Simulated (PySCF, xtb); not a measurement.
In(H)2(OH)(HOMe) (CH7InO2), SMILES CO.[OH][InH2] (of its parts, which are bonded in the computed structure), neutral, multiplicity 1.

Harmonic wavenumbers (cm⁻¹) from GFN2-xTB in xtb at its own minimum, in rising order: 46, 65, 92, 147, 153, 195, 309, 346, 395, 427, 483, 574, 635, 1023, 1043, 1133, 1278, 1404, 1460, 1461, 1607, 1661, 2952, 2959, 3020, 3509, 3673.

Q: What does B3LYP-D3(BJ)/def2-SVP (PySCF) give at its own minimum? (An estimate is asked for; the answer gives what the named calculation found.)

A: 64, 139, 164, 197, 257, 304, 351, 381, 415, 537, 573, 586, 781, 1041, 1086, 1178, 1340, 1461, 1481, 1501, 1760, 1781, 3015, 3105, 3144, 3827, 3832. Paired by order, the mean absolute difference is 83 cm⁻¹ and the zero-point energies are 45.8 and 49.0 kcal/mol.
